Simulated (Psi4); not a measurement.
HF2 (SMILES F.[F-]), charge -1, singlet, geometry from GFN2-xTB (a gas-phase anion, which may not be bound at this level); PBE0/6-31G, TDDFT in Psi4.

Input for Psi4:
```
memory 2 GB

molecule mol {
-1 1
F    -0.000000   -0.000000   -1.140699
H     0.000000    0.000000    0.000000
F     0.000000    0.000000    1.140699
symmetry c1
}

set {
  basis 6-31g
  reference rks
  puream true
  save_jk true
  tdscf_states [5]
  tdscf_tda false
  d_convergence 1e-8
}

energy('td-pbe0')
print_variables()
```

Task: Predict the main parts of the log of this Psi4 run.

Result: 
```
   => Loading Basis Set <=

    Name: 6-31G
    Role: ORBITAL
    Keyword: BASIS

         ---------------------------------------------------------
                                   SCF
               by Justin Turney, Rob Parrish, Andy Simmonett
                          and Daniel G. A. Smith
                              RKS Reference
         ---------------------------------------------------------

  ==> Geometry <==

    Molecular point group: c1
    Full point group: D_inf_h

    Geometry (in Angstrom), charge = -1, multiplicity = 1:

       Center              X                  Y                   Z               Mass
    ------------   -----------------  -----------------  -----------------  -----------------
         F            0.000000000000     0.000000000000    -1.140699000000    18.998403162730
         H            0.000000000000     0.000000000000     0.000000000000     1.007825032230
         F            0.000000000000     0.000000000000     1.140699000000    18.998403162730

  Running in c1 symmetry.

  Rotational constants: A = ************  B =      0.34096  C =      0.34096 [cm^-1]
  Rotational constants: A = ************  B =  10221.81420  C =  10221.81420 [MHz]
  Nuclear repulsion =   27.138506147717326

  Charge       = -1
  Multiplicity = 1
  Electrons    = 20
  Nalpha       = 10
  Nbeta        = 10

  ==> Algorithm <==

  SCF Algorithm Type is DF.
  DIIS enabled.
  MOM disabled.
  Fractional occupation disabled.
  Guess Type is SAD.
  Energy threshold   = 1.00e-06
  Density threshold  = 1.00e-08
  Integral threshold = 1.00e-12

  ==> Primary Basis <==

  Basis Set: 6-31G
    Blend: 6-31G
    Number of shells: 12
    Number of basis functions: 20
    Number of Cartesian functions: 20
    Spherical Harmonics?: true
    Max angular momentum: 1

  ==> DFT Potential <==

   => LibXC <=

    Version 7.1.2
    S. Lehtola, C. Steigemann, M. J. T. Oliveira, and M. A. L. Marques,  SoftwareX 7, 1–5 (2018) (10.1016/j.softx.2017.11.002)

   => Composite Functional: PBE0 <=

    PBE0 Hyb-GGA Exchange-Correlation Functional

    C. Adamo and V. Barone,  J. Chem. Phys. 110, 6158 (1999) (10.1063/1.478522)
    M. Ernzerhof and G. E. Scuseria,  J. Chem. Phys. 110, 5029 (1999) (10.1063/1.478401)

    Deriv               =              1
    GGA                 =           TRUE
    Meta                =          FALSE

    Exchange Hybrid     =           TRUE
    MP2 Hybrid          =          FALSE

   => Exchange Functionals <=

[...]
  @DF-RKS Final Energy:  -200.08078641699305
    Total Energy =                       -200.0807864169930497
[...]
     3        A->A (1 A)       0.48809         13.28171       -199.59269       0.0352          0.1050         -0.0000         -0.0000
     4        A->A (1 A)       0.48809         13.28171       -199.59269       0.0352          0.1050         -0.0000         -0.0000
     5        A->A (1 A)       0.51684         14.06397       -199.56395       0.4486          0.5515         -0.0000         -0.0000

Contributing excitations and de-excitations
Only contributions with abs(coeff) > 1.00e-01 will be printed:

Excited State    1 (1 A):   0.46759 au   97.44 nm f = 0.0000
  Sums of squares: Xssq =  1.000241e+00; Yssq =  2.412857e-04; Xssq - Yssq =  1.000000e+00
      8a  ->  11a    -0.344215 (11.848%)
      9a  ->  11a     0.938473 (88.073%)

Excited State    2 (1 A):   0.46759 au   97.44 nm f = 0.0000
  Sums of squares: Xssq =  1.000241e+00; Yssq =  2.412857e-04; Xssq - Yssq =  1.000000e+00
      8a  ->  11a    -0.938473 (88.073%)
      9a  ->  11a    -0.344215 (11.848%)

Excited State    3 (1 A):   0.48809 au   93.35 nm f = 0.0352
  Sums of squares: Xssq =  1.000247e+00; Yssq =  2.467717e-04; Xssq - Yssq =  1.000000e+00
      6a  ->  11a     0.509974 (26.007%)
      7a  ->  11a    -0.859658 (73.901%)

Excited State    4 (1 A):   0.48809 au   93.35 nm f = 0.0352
  Sums of squares: Xssq =  1.000247e+00; Yssq =  2.467717e-04; Xssq - Yssq =  1.000000e+00
      6a  ->  11a     0.859658 (73.901%)
      7a  ->  11a     0.509974 (26.007%)

Excited State    5 (1 A):   0.51684 au   88.16 nm f = 0.4486
  Sums of squares: Xssq =  1.005624e+00; Yssq =  5.624321e-03; Xssq - Yssq =  1.000000e+00
     10a  ->  11a     0.995741 (99.150%)

******************************************************************************************
**********                               WARNING                                **********
**********       The names of excited state variables changed between 1.5       **********
**********     and 1.6. For a quick solution, remove the symmetry specifier     **********
**********   from the variable name. For full details, see 'Notes on Psivars'   **********
**********                        in the documentation.                         **********
******************************************************************************************

  Variable Map:
  ----------------------------------------------------------------------------
[...]
  Array Variable Map:
  ----------------------------------------------------------------------------
[...]
[...]
```
